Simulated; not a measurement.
Results of a calculation; reference values are marked as such.
Species: Ac XXX. Configuration: [Kr] 4d10 4f14.

Code: a radial shooting solver on a logarithmic mesh with Libxc functionals. Model: scalar-relativistic Kohn-Sham, r2SCAN, spin-polarised, spherical densities, finite nucleus; meta-GGA in the generalised Kohn-Sham scheme; Fermi nuclear charge, rms radius 5.6697 fm.

Energy parts (eV):
total: -688948.57
kinetic: 800192.84
electron-nucleus: -1685160.21
Hartree: 207309.66
exchange-correlation: -11290.87

Orbitals (lengths in bohr, moments of r in powers of bohr; r(max) is where P^2 peaks):
orbital  occ.  eigenvalue (eV)      <r^2>    r(max)
1s          2        -107948.1  0.0002873  0.008615
2s          2        -20627.81   0.004306   0.05077
2p          6        -17460.31   0.003787   0.04301
3s          2        -5748.589    0.02749    0.1433
3p          6        -4857.160    0.02912    0.1452
3d         10        -4043.001    0.02419    0.1186
4s          2        -2007.316     0.1263    0.3190
4p          6        -1711.443     0.1447    0.3386
4d         10        -1398.701     0.1557    0.3411
4f         14        -1064.300     0.1506    0.2967
5s          0        -949.7264     0.4631    0.6363
5p          0        -841.0670     0.5398    0.6883

The highest occupied level is 4f at -1064.3 eV. For comparison, the ionisation energy in NIST's Atomic Spectra Database is 1030 eV (theoretical). In exact Kohn-Sham theory the highest level is minus the ionisation energy, but local and semilocal functionals leave it too shallow, through self-interaction and a potential that decays too fast; potentials with the right tail come closer. The electron density at the nucleus is 5.298e+06 e/bohr^3 (large components only).

Beside tabulated values, note that scalar-relativistic runs lack spin-orbit coupling.

The run behind this took 0.21 s (wall time) on one thread (processor not recorded).
